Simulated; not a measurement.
The numbers below are computed, except where a source is named.
The niobium ion Nb4+, configuration [Ar] 3d10 4s2 4p5.75 4d1 5p0.25 (fractional occupations, a model configuration).

Level of theory: Dirac Kohn-Sham, PBE, spin-unpolarised, spherical densities, finite nucleus; open shells are shared between the two j in proportion to 2j + 1; Fermi nuclear charge, rms radius 4.324 fm (a radial shooting solver on a logarithmic mesh with Libxc functionals).

Energy parts (hartree):
total: -3816.57184
kinetic: 3950.86577
electron-nucleus: -9150.89076
Hartree: 1500.84480
exchange-correlation: -117.39165

Orbitals (lengths in bohr, moments of r in powers of bohr; <r^-3> diverges for s and p1/2):
orbital	occ.	eigenvalue (hartree)	<1/r>	<r>	<r^-3>
1s1/2	2	-692.6832	42.40	0.03609	-
2s1/2	2	-98.44963	9.626	0.1577	-
2p1/2	2	-90.49833	9.601	0.1346	-
2p3/2	4	-86.97866	9.164	0.1391	2210
3s1/2	2	-17.93372	3.277	0.4428	-
3p1/2	2	-14.94032	3.174	0.4383	-
3p3/2	4	-14.36952	3.069	0.4488	363.0
3d3/2	4	-9.08660	2.874	0.4304	52.28
3d5/2	6	-8.98021	2.847	0.4339	49.96
4s1/2	2	-3.86830	1.204	1.132	-
4p1/2	1.91667	-3.01483	1.095	1.227	-
4p3/2	3.83333	-2.93015	1.068	1.253	54.13
4d3/2	0.4	-1.65278	0.8260	1.583	5.112
4d5/2	0.6	-1.64259	0.8204	1.593	4.888
4f5/2	0	-0.69067	0.3984	3.010	0.1365
4f7/2	0	-0.69053	0.3982	3.012	0.1360
5s1/2	0	-1.31950	0.5073	2.600	-
5p1/2	0.0833333	-1.08752	0.4518	2.913	-
5p3/2	0.166667	-1.07048	0.4441	2.957	10.97

The highest occupied level is 5p3/2 at -29.129 eV. The configuration is held as typed, so some empty levels lie below it. The electron density at the nucleus is 8.25e+04 e/bohr^3.

The calculation behind this took 0.13 s of wall time on one thread of Intel Xeon Platinum 8375C. The host was shared with other jobs.
